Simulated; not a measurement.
A set of 12 reactions (isomerisation), with CCSD(T)/CBS values in kJ/mol:

```csv
reaction,ΔE
`C[SiH2][NH][SnH3]` → `[CH3][SnH2][SiH2]N`,5.2
`[NH2][GeH]1[CH2][S]1` → `C[S][Ge][NH2]`,-95.0
`O/C([SiH3])=C/[SiH3]` → `C=CO[SiH2][SiH3]`,-79.0
`O[BH][SnH2][F]` → `[BH2][SnH]([OH])[F]`,124.8
`COBO` → `BOCO`,188.8
`CC1=C(F)C1C` → `C=CC(=C)CF`,-142.5
`C1[SiH2]SCS1` → `CC1(S)[SiH2]S1`,86.0
`CC1(C)CC1` → `CC1CCC1`,3.2
`CC[Si]1(F)C=N1` → `C=N/C(F)=C/[SiH3]`,218.6
`[CH3][Al]1[CH2][SnH2]1` → `C=[C]([AlH2])[SnH3]`,69.8
`OC[SiH2]Cl` → `OC([SiH3])Cl`,143.7
`SC1CBC1` → `CB(C)C=S`,-80.8
```

Calculated with an electronic-structure code (gas phase, PBE0-D4/def2-TZVP geometries, no zero-point term in ΔE). CCSD(T)/CBS is the MP2 limit (def2-TZVPP, def2-QZVPP) plus CCSD(T) − MP2 in def2-TZVPP, frozen cores. Double bonds are as drawn, so ΔE can hold a change between cis and trans. Functionals use def2-TZVPP. B3LYP here is the variant with VWN-RPA as its local correlation; programs differ in this. def2 core potentials past Kr. For Ge, Sn outer-core shells are correlated without core-valence functions, which leaves a few kJ/mol of doubt a bond. Scalar relativity is left out up to krypton. Each species was taken in one conformer, which may not be the lowest.

Task: Give the mean, mean absolute and largest difference (level minus CCSD(T)/CBS, kJ/mol) for: r2SCAN-D4, ωB97X-V, ωB97M-V, PBE, r2SCAN, B3LYP, HF/def2-TZVPP, SCS-MP2/def2-TZVPP, CCSD(T)/def2-TZVPP, HF/def2-QZVPP, MP2/def2-QZVPP, SCS-MP2/def2-QZVPP, MP2/CBS(def2), CCSD/CBS(def2). (Estimate.)

Result: the program gave:
```
             level  mean  mean absolute  largest
         r2SCAN-D4   2.1            6.9     17.2
           ωB97X-V   2.4            6.4     20.5
           ωB97M-V   2.3            4.8     12.1
               PBE   0.0           12.7     29.2
            r2SCAN   2.1            7.2     18.1
             B3LYP  -6.7            9.3    -30.7
     HF/def2-TZVPP  -9.4           14.5    -49.1
SCS-MP2/def2-TZVPP   0.8            4.4    -15.0
CCSD(T)/def2-TZVPP  -0.7            4.2    -10.2
     HF/def2-QZVPP  -9.3           14.8    -50.4
    MP2/def2-QZVPP   6.4            7.1     18.4
SCS-MP2/def2-QZVPP   1.4            4.4    -10.0
     MP2/CBS(def2)   6.6            7.6     21.1
    CCSD/CBS(def2)   0.0            2.3      3.9
```

The largest T1 diagnostic in the set is 0.016, for `CB(C)C=S` (customary mark 0.02).

CCSD(T)/CBS is a level of theory with its own doubt, and the functionals carry their triple-zeta basis error, so these figures describe this set and don't rank the functionals.

Wall-clock times of runs on species here (8 to 15 atoms): PBE0-D4/def2-TZVPP single point (24 runs), 1.6 to 4.7 s each on 2 to 4 threads; B97M-V/def2-TZVPP single point (11 runs), 4.2 to 13 s each on 2 to 4 threads; wB97M-V/def2-TZVPP single point (24 runs), 5.5 to 17 s each on 2 to 4 threads; CCSD(T)/def2-QZVPP single point, 20 s on one NVIDIA H100 GPU, with 2 threads; PBE0-D4/def2-TZVP relaxation (24 runs), 13 s to 3.9 min each on 2 to 4 threads, plus one NVIDIA H100 GPU for one of the runs; CCSD(T)/def2-TZVPP single point (24 runs), 5.5 s to 14 min each on 2 to 4 threads, plus one NVIDIA H100 GPU for one of the runs. They ran on various AMD EPYC, Arm Neoverse and Intel Xeon processors (where recorded). Some hosts and some GPUs were shared with other jobs. The program was a development build.
